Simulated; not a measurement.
The numbers below are computed, except where a source is named.
Task: Coulomb parameter of the 4f shell of the erbium ion Er2+ in the model configuration [Xe] 4f11 6s1, as a second difference U = [E(n + 1) + E(n - 1) - 2 E(n)] / (1)^2 with all orbitals relaxed. "Bare": the charge of the atom changes with n. "Screened": the 6s shell takes up the change at fixed total charge, which measures U(4f,4f) + U(6s,6s) - 2 U(4f,6s). Code: a radial shooting solver on a logarithmic mesh with Libxc functionals. Model: scalar-relativistic Kohn-Sham, PBE, spin-unpolarised, spherical densities, point nucleus. Estimate both.

Result: U(bare) = 18.302 eV, U(screened by 6s) = 7.724 eV, against the Slater integral F0(4f,4f) = 33.069 eV with frozen orbitals.

Cost: 5 timed runs behind this needed 0.2 to 0.24 s of wall time each (median 0.2 s), on one thread (processor not recorded).
